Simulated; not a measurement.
A structure relaxed at PBE-D4/def2-SVP, charge 0, singlet:

```csv
atom,x (Å),y (Å),z (Å)
Cd1,-0.712,-0.509,-0.440
C2,-0.606,-0.689,-2.555
H3,0.310,-1.241,-2.844
H4,-0.586,0.316,-3.021
H5,-1.491,-1.240,-2.929
Se6,-0.865,-0.317,2.037
C7,0.764,0.768,2.369
H8,1.678,0.237,2.045
H9,0.809,0.920,3.463
H10,0.701,1.755,1.875
```

Task: Give its formula, name or SMILES and point group.

Result: CdMe(SeMe) (C2H6CdSe). Point group Cs (tolerance 0.1 Å).

Task: Summarise the bond lengths by kind (pairs closer than 1.2 times the sum of covalent radii, bridged metal pairs left out).

Result: 1 × C–Cd 2.13 Å; 1 × C–Se 1.99 Å; 1 × Cd–Se 2.49 Å; 6 × C–H 1.11 Å. The metal has 2 neighbours: C 2.13 Å, Se 2.49 Å.

In the def2 sets Cd takes a core potential; there is no spin–orbit coupling.

Time and hardware: the PBE-D4/def2-SVP relaxation behind this (10 atoms in its input) took 23 s of wall time on 4 threads of Intel Xeon at 2.5 GHz. The host was shared, so the time is rough. The program was a development build.
